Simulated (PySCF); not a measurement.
MoO2(OtBu)2, C8H18MoO4 (singlet state).
SMILES: `CC(C)(C)[O][Mo](=[O])(=[O])[O]C(C)(C)C`

The closed-shell ground state was solved at several levels (PySCF, density fitting, gas phase). Geometry: PBE0-D3(BJ)/def2-SVP; no solvent, vibrations or thermal averaging. Atoms past krypton carry effective core potentials; spin–orbit coupling is left out.

```tsv
level	basis functions	HOMO (eV)	LUMO (eV)	gap (eV)	dipole (D)
PBE0/pcSseg-1 (def2-TZVP on Mo)	334	-8.41	-1.70	6.71	2.58
CAM-B3LYP/def2-SVPD	430	-9.89	-0.75	9.14	2.70
```

Question: Estimate the row for KT2/pcSseg-1 (def2-TZVP on Mo), a basis of 334 functions; the other rows only guide the guess.

Answer: HOMO -6.96 eV, LUMO -2.57 eV, gap 4.39 eV, dipole 2.51 D.

Question: Over all these levels, which gives the widest orbital gap and which the narrowest?

Answer: CAM-B3LYP/def2-SVPD (range-separated hybrid) has the widest, 9.14 eV, and KT2/pcSseg-1 (def2-TZVP on Mo) (GGA) the narrowest, 4.39 eV. Functional and basis both differ between the two, so the spread mixes both effects.

Question: How far do the dipole and the HOMO energy spread over the levels?

Answer: The dipole runs from 2.51 to 2.70 D (mean 2.60 D) and the HOMO from -9.89 to -6.96 eV.

Wall time of the runs with 31 atoms in the input: PBE0/pcSseg-1 Mo:def2-TZVP NMR shielding, 97 s; KT2/pcSseg-1 Mo:def2-TZVP NMR shielding, 1.8 min; TDDFT CAM-B3LYP/def2-SVPD, 3.6 min. They ran on 2 threads of AMD EPYC 7R43. The times give a sense of scale, and aren't a controlled comparison. The hosts were shared, so the times are rough.
